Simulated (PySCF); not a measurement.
Isomers of C10H16. Theory: PBE0-D3(BJ)/def2-SVP geometry optimisation, gas phase in PySCF 2.14.0. Energies are electronic, without zero-point or thermal terms, for one conformer each. No frequencies were run at this level. Point groups hold within 0.08 Å.

**Question.** Order them by energy at this level, lowest first, and give relative energies in kcal/mol.
A. `[CH3:1][CH2:2][C@@:3]12[CH:4]=[CH:5][C@@H:6]([CH2:7]1)[C@H:8]([CH3:9])[CH2:10]2` with C1–C2–C3–C4 65°
B. alpha-pinene, `C1C=C([C@@H]2C(C)([C@H]1C2)C)C`
C. `[CH2:1]=[CH:2][CH2:3][C@@H:4]1[C@H:5]2[CH2:6][C@@H:7]1[C@H:8]([CH3:9])[CH2:10]2` with C1–C2–C3–C4 -121°, C2–C3–C4–C5 166°
D. `[CH2:1]=[CH:2][C@@H:3]1[CH2:4][CH2:5][CH2:6][C:7]2([CH2:8][CH2:9]2)[CH2:10]1` with C1–C2–C3–C4 -118°, C2–C3–C4–C5 -179°, C3–C4–C5–C6 56°, C4–C5–C6–C7 -54°, C5–C6–C7–C8 -159°
E. `[CH2:1]=[C:2]([CH3:3])[C@@H:4]1[CH2:5][CH:6]=[C:7]([CH3:8])[CH2:9][CH2:10]1` with C1–C2–C4–C5 -111°, C2–C4–C5–C6 -172°, C4–C5–C6–C7 15°, C6–C7–C9–C10 14°, C7–C9–C10–C4 -46°
F. beta-pinene (`C=C1CC[C@H]2C[C@@H]1C2(C)C`)
G. `[CH2:1]=[CH:2][C@:3]12[CH2:4][CH2:5][C@:6]([CH2:7][CH3:8])([CH2:9]1)[CH2:10]2` with C1–C2–C3–C4 -121°, C5–C6–C7–C8 63°
H. `[CH2:1]1[CH2:2][C@@H:3]2[C@@H:4]3[CH2:5][CH2:6][C@@H:7]([CH2:8]3)[C@@H:9]2[CH2:10]1` with C10–C1–C2–C3 31°, C1–C2–C3–C4 96°, C2–C3–C4–C5 -47°, C3–C4–C5–C6 -71°

**Answer.** H (0.0), A (22.0), E (26.2), B (28.9), F (31.9), D (32.3), G (38.4), C (43.1).

As drawn, the highest has a four-membered ring and a C=C bond outside aromatic rings, which the lowest lacks. Neighbours under 2.5 kcal/mol apart (C=C1CC[C@H]2C[C@@H]1C2(C)C and C=C[C@@H]1CCCC2(CC2)C1) can change places with a better method, another conformer or zero-point energy.

| SMILES | E (Eh) | E rel (kcal/mol) | dipole (D) | point group | A, B, C (MHz) |
| --- | --- | --- | --- | --- | --- |
| C1C[C@@H]2[C@@H]3CC[C@@H](C3)[C@@H]2C1 | -389.98753 | 0.0 | 0.10 | Cs | 2225, 1380, 1292 |
| CC[C@@]12C=C[C@@H](C1)[C@H](C)C2 | -389.95242 | 22.0 | 0.32 | C1 | 2365, 1058, 964.1 |
| C=C(C)[C@@H]1CC=C(C)CC1 | -389.94576 | 26.2 | 0.62 | C1 | 3073, 718.3, 680.9 |
| CC1=CC[C@@H]2C[C@H]1C2(C)C | -389.94150 | 28.9 | 0.19 | C1 | 1950, 1235, 1134 |
| C=C1CC[C@H]2C[C@@H]1C2(C)C | -389.93672 | 31.9 | 0.66 | C1 | 1914, 1303, 1157 |
| C=C[C@@H]1CCCC2(CC2)C1 | -389.93612 | 32.3 | 0.38 | C1 | 2215, 929.0, 743.9 |
| C=C[C@]12CC[C@](CC)(C1)C2 | -389.92633 | 38.4 | 0.47 | C1 | 2767, 867.4, 795.7 |
| C=CC[C@@H]1[C@H]2C[C@@H]1[C@H](C)C2 | -389.91877 | 43.1 | 0.26 | C1 | 2102, 994.8, 836.5 |

Cost: 8 timed runs behind this (PBE0-D3(BJ)/def2-SVP geometry optimisation; inputs of 26 atoms) took 1.9 to 4.4 min of wall time each (median 2.8 min), on one thread of various Arm Neoverse processors (where recorded). Some hosts were shared, so the times are rough.
